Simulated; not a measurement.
Name a neutral molecule of C, Cl, Ge and H with HOMO energy (B3LYP/def2-TZVPP) between -8.05 and -7.75 eV and LUMO energy (ωB97M-V/def2-TZVPP) between 2.00 and 2.30 eV (PBE0-D4/def2-TZVP geometry).

`C[CH2][GeH2][Cl]` (-8.03 eV, 2.03 eV); `[CH3][Ge]([CH3])([CH3])[Cl]` (-7.86 eV, 2.18 eV). Other molecules can fit too; these were computed, each in one conformer that needn't be the lowest.

B3LYP here is the variant with VWN-RPA as its local correlation; programs differ in this.

Wall-clock times of runs on species here: PBE0-D4/def2-TZVP vibrational analysis (2 runs), 2.3 to 4 min each. They ran on 2 to 4 threads of AMD EPYC 7R13 (where recorded), plus one NVIDIA H100 GPU for one of the runs. Some shared hosts and GPUs; development build.
